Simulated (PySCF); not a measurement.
Cost against size for one kind of job: GIAO PBE0/pcSseg-1 NMR shielding, non-relativistic, gas phase (PySCF 2.14.0, density-fitted response routines); work: shieldings, charges and field gradients. Hardware: one thread, Arm Neoverse N1 (aarch64), no GPU (shared host). Times come from a shared host and carry two figures at best.

```json
{"species (SMILES)": "F[Si](F)(F)F", "atoms": "5", "electrons": "50", "basis functions": "92", "SCF cycles": "10", "wall time": "6.7 s"}
{"species (SMILES)": "CNCCCNC", "atoms": "21", "electrons": "58", "basis functions": "189", "SCF cycles": "12", "wall time": "?"}
{"species (SMILES)": "CN(C)CCCN", "atoms": "21", "electrons": "58", "basis functions": "189", "SCF cycles": "12", "wall time": "46 s"}
{"species (SMILES)": "CO[SiH2]S[SiH2]SC", "atoms": "17", "electrons": "90", "basis functions": "197", "SCF cycles": "13", "wall time": "50 s"}
{"species (SMILES)": "CSCS[SiH2]O[SiH3]", "atoms": "17", "electrons": "90", "basis functions": "197", "SCF cycles": "13", "wall time": "64 s"}
{"species (SMILES)": "O[SiH2][SiH2]SCCS", "atoms": "17", "electrons": "90", "basis functions": "197", "SCF cycles": "13", "wall time": "63 s"}
{"species (SMILES)": "N[SiH2]O[SiH](O[SiH3])O[SiH3]", "atoms": "19", "electrons": "98", "basis functions": "219", "SCF cycles": "13", "wall time": "?"}
{"species (SMILES)": "ClC[CH2][GeH2][O][CH2][GeH3]", "atoms": "18", "electrons": "118", "basis functions": "229", "SCF cycles": "12", "wall time": "1.7 min"}
{"species (SMILES)": "CC(=S)C1=C(F)CCCC1", "atoms": "21", "electrons": "84", "basis functions": "232", "SCF cycles": "15", "wall time": "87 s"}
```

Estimate the withheld figures.

`CNCCCNC`: 47 s; `N[SiH2]O[SiH](O[SiH3])O[SiH3]`: 81 s.

With all rows, how does the wall time grow with the number of basis functions N?

A straight line through log(time) against log(N) has slope 2.9 between N = 92 and 232, and the rows scatter about it by a factor of about 1.1 (standard error of the fit). This is a fit to these rows, whose iteration counts differ, not the method's formal scaling.

Which species took longest, and how many times the shortest run?

`ClC[CH2][GeH2][O][CH2][GeH3]`, at 1.7 min: about 15 times the shortest (6.7 s).
